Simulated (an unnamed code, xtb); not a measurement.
Species: sum formula YOCl, net charge 0, singlet state. SMILES: [O]=[Y][Cl]

Atoms: Y1, O2, Cl3. Bonds: Y1-O2, Y1-Cl3.

Optimised bond lengths (Å) and angles (degrees) at several levels: GFN2-xTB with xtb; HF/def2-TZVP with the unnamed code; SVWN5/def2-TZVP with the unnamed code; r2SCAN/def2-TZVP with the unnamed code; PBE0/def2-TZVP with the unnamed code.

```csv
coordinate,GFN2-xTB,HF/def2-TZVP,SVWN5/def2-TZVP,r2SCAN/def2-TZVP,PBE0/def2-TZVP
Y1-O2,1.804,1.793,1.803,1.809,1.797
Y1-Cl3,2.404,2.571,2.460,2.504,2.503
O2-Y1-Cl3,96.3,127.9,113.0,116.5,118.3
```
